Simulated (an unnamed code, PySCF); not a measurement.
Energy difference 2 R1 → P1, each structure at its B3LYP-D3(BJ)/def2-TZVP stationary point, reached from a drawn start (curvature not checked).
P1, H4O2 (SMILES O.O) (charge 0, multiplicity 1, Z-matrix in Å and degrees):
```
O
H 1 0.9636
H 1 0.9636 2 105.71
H 1 1.9311 2 109.18 3 117.43
O 4 0.9707 1 172.63 2 -57.07
H 5 0.9616 4 105.40 1 179.54
```
R1, H2O (SMILES O) (charge 0, multiplicity 1, Z-matrix in Å and degrees):
```
O
H 1 0.9627
H 1 0.9627 2 105.24
```

P less R. No zero-point or thermal terms. One arrangement of each flexible species, with no search for the lowest. No counterpoise correction.

Cores are frozen in the correlated methods. CBS: X⁻³ extrapolation of the correlation energy, Hartree–Fock from the larger set.

Programs: unnamed code; PySCF for the D3/D4 terms. Each number belongs to the level named beside it.

**Question.** Give the reaction energy at the level CCSD(T)/CBS(aug-cc-pVTZ, aug-cc-pVQZ).

**Answer.** -21 kJ/mol

**Question.** What reaction energy does CAM-B3LYP-D4/def2-TZVPPD give?

**Answer.** -23 kJ/mol

**Question.** Predict the reaction energy from BHLYP-D3(BJ)/def2-TZVPPD.

**Answer.** -22 kJ/mol
